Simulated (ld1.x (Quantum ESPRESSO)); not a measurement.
**Ga (Z = 31): ultrasoft pseudisation with PBEsol, scalar-relativistic reference atom.**

The input file (ld1.x (Quantum ESPRESSO) 7.5):

```
&input
   title='Ga', zed=31., rel=1, dft='PBESOL', iswitch=3,
   config='[Ar] 3d10 4s1 4p0',
   nld=3, rlderiv=2.35, eminld=-5.0, emaxld=5.0, deld=0.02
 /
 &inputp
   pseudotype=3, tm=.true., lloc=-1, rcloc=1.20,
   nlcc=.false.,
   which_augfun='PSQ', rmatch_augfun_nc=.true.,
   file_pseudopw='Ga.UPF', file_wfcaegen='ae.wfc', file_wfcncgen='nc.wfc', file_beta='beta', file_chi='chi', file_wfcusgen='us.wfc'
 /
6
4S  1  0   1.00   0.00  1.95  2.15  0.0
4S  1  0   0.00  -1.55  1.95  2.15  0.0
4P  2  1   0.00   0.00  1.20  1.70  0.0
4P  2  1   0.00  -0.95  1.20  1.70  0.0
3D  3  2  10.00   0.00  0.75  0.95  0.0
3D  3  2   0.00  -0.45  0.75  0.95  0.0
 &test
   configts(1)='3d10 4s1 4p0'
 /
```

Command:

```bash
ld1.x < Ga.in > Ga.out
```

The program printed (shortened: banner, matrices, multipoles, cross overlaps and the repeated all-electron block are left out):

```
Program LD1 v.7.5
     --------------------------- All-electron run ----------------------------

     Ga
     scalar relativistic calculation

     atomic number is 31.00
     dft =PBESOL   lsd =0 sic =0 latt =0  beta=0.20 tr2=1.0E-14
     Exchange-correlation= PBESOL
                           (   1   4  10   8   0   0   0)
     mesh =1205 r(mesh) = 101.09016 a.u. xmin = -7.00 dx = 0.01250
     1 Ry =  13.60569312 eV, c = 137.03599908

     n l     nl                  e(Ry)          e(Ha)          e(eV)
     1 0     1S 1( 2.00)      -752.7520      -376.3760    -10241.7130
     2 0     2S 1( 2.00)       -94.1844       -47.0922     -1281.4441
     2 1     2P 1( 6.00)       -82.2079       -41.1040     -1118.4958
     3 0     3S 1( 2.00)       -12.3576        -6.1788      -168.1337
     3 1     3P 1( 6.00)        -8.7494        -4.3747      -119.0423
     3 2     3D 1(10.00)        -2.8949        -1.4474       -39.3869
     4 0     4S 1( 1.00)        -1.9133        -0.9566       -26.0317
     4 1     4P 1( 0.00)        -1.2974        -0.6487       -17.6518

     final scf error:  9.5E-15 reached in  32 iterations

     Etot =   -3882.949002 Ry,   -1941.474501 Ha,  -52830.212540 eV

     Ekin =    3948.660095 Ry,    1974.330048 Ha,   53724.257504 eV
     Encl =   -9318.110718 Ry,   -4659.055359 Ha, -126779.354921 eV
     Eh   =    1633.509839 Ry,     816.754920 Ha,   22225.033589 eV
     Exc  =    -147.008219 Ry,     -73.504109 Ha,   -2000.148711 eV

     normalization and overlap integrals

     s(1S/1S) =  1.000000  <r> =   0.0486  <r2> =    0.0032  r(max) =   0.0319
     s(2S/2S) =  1.000000  <r> =   0.2180  <r2> =    0.0560  r(max) =   0.1833
     s(2P/2P) =  1.000000  <r> =   0.1908  <r2> =    0.0446  r(max) =   0.1464
     s(3S/3S) =  1.000000  <r> =   0.6525  <r2> =    0.4917  r(max) =   0.5647
     s(3P/3P) =  1.000000  <r> =   0.6795  <r2> =    0.5447  r(max) =   0.5647
     s(3D/3D) =  1.000000  <r> =   0.7980  <r2> =    0.8242  r(max) =   0.5305
     s(4S/4S) =  1.000000  <r> =   2.0699  <r2> =    4.8793  r(max) =   1.7834
     s(4P/4P) =  1.000000  <r> =   2.5071  <r2> =    7.2030  r(max) =   2.1244

     ------------------------ End of All-electron run ------------------------

     --------------------- Generating US pseudopotential ---------------------

      Generating local potential from pseudized AE potential:
      Matching radius rcloc =   1.2000

      Local pseudo, rcloc= 1.210 Estimated cut-off energy=    16.16 Ry
      Wfc-us  4S rcutus= 2.151  Estimated cut-off energy=    10.26 Ry
      Wfc-us  4S rcutus= 2.151  Estimated cut-off energy=    11.05 Ry
      Wfc-us  4P rcutus= 1.718  Estimated cut-off energy=    24.22 Ry
      Wfc-us  4P rcutus= 1.718  Estimated cut-off energy=    24.64 Ry
      Wfc-us  3D rcutus= 0.943  Estimated cut-off energy=   129.54 Ry
      Wfc-us  3D rcutus= 0.943  Estimated cut-off energy=   148.66 Ry

     Q pseudized with Bessel functions
     Expected ecutrho=     738.6751 due to l1=  2   l2=  2

     ------------------- End of pseudopotential generation -------------------

     Computing logarithmic derivative in   2.36265
     Computing logarithmic derivative in   2.36265
     Computing the partial wave expansion
     R is outside the sphere for l=    0 j= 0.00
     R is outside the sphere for l=    0 j= 0.00
     R is outside the sphere for l=    1 j= 0.00
     R is outside the sphere for l=    1 j= 0.00
     R is outside the sphere for l=    2 j= 0.00
     R is outside the sphere for l=    2 j= 0.00

     ---------------------- Testing the pseudopotential ----------------------

     Ga
     scalar relativistic calculation

     atomic number is 31.00   valence charge is 13.00
     dft =PBESOL   lsd =0 sic =0 latt =0  beta=0.20 tr2=1.0E-14
     mesh =1205 r(mesh) = 101.09016 xmin = -7.00 dx = 0.01250

     n l     nl             e AE (Ry)        e PS (Ry)    De AE-PS (Ry)
     3 2     3D   1(10.00)       -2.89489       -2.89489        0.00001
     1 0     4S   1( 1.00)       -1.91329       -1.91330        0.00000
     2 1     4P   1( 0.00)       -1.29739       -1.29739        0.00000

     eps = 4.3E-15  iter =  4

     Etot =   -3882.949002 Ry,   -1941.474501 Ha,  -52830.212540 eV
     Etotps =  -152.279376 Ry,     -76.139688 Ha,   -2071.866464 eV

     Ekin =     113.628034 Ry,      56.814017 Ha,    1545.988158 eV
     Encl =    -366.539907 Ry,    -183.269953 Ha,   -4987.029489 eV
     Ehrt =     127.385891 Ry,      63.692946 Ha,    1733.173345 eV
     Ecxc =     -19.318655 Ry,      -9.659327 Ha,    -262.843691 eV
     Epseu=      -7.434740 Ry,      -3.717370 Ha,    -101.154788 eV

     ---------------------- End of pseudopotential test ----------------------
```

Note: ghost states, extra bound levels that the all-electron valence spectrum of the same l lacks: s at -44.0 eV, p at -18.5 eV. A true bound ghost makes a file unfit for plane-wave use.

Generation and configuration tests took about 1.9 s on one core of a shared server CPU.

Transferability test of the new file with ld1.x, input:

```
&input
   title='Ga', zed=31., rel=1, dft='PBESOL', iswitch=2,
   config='[Ar] 3d10 4s1 4p0'
 /
 &test
   file_pseudo='Ga.UPF', nconf=8,
   configts(1)='3d10 4s1 4p0',
   configts(2)='3d10 4s2 4p1',
   configts(3)='3d10 4s2 4p0',
   configts(4)='3d10 4s0 4p0',
   configts(5)='3d10 4s1 4p2',
   configts(6)='3d9 4s0 4p0',
   configts(7)='3d9 4s2 4p2',
   configts(8)='3d10 4s2 4p1.3'
 /
```

```bash
ld1.x < Ga.test.in > Ga.test.out
```

Pseudopotential blocks of its output, shortened (energy terms left out):

```
     ---------------------- Testing the pseudopotential ----------------------

     n l     nl             e AE (Ry)        e PS (Ry)    De AE-PS (Ry)
     3 2     3D   1(10.00)       -2.89489       -2.89489        0.00001
     1 0     4S   1( 1.00)       -1.91329       -1.91330        0.00000
     2 1     4P   1( 0.00)       -1.29739       -1.29739        0.00000

     eps = 3.3E-15  iter =  4

     Etot =   -3882.949002 Ry,   -1941.474501 Ha,  -52830.212540 eV
     Etotps =  -152.279377 Ry,     -76.139688 Ha,   -2071.866466 eV

     ---------------------- End of pseudopotential test ----------------------
```

The test run then stopped with an error in chargeps: “negative rho”.
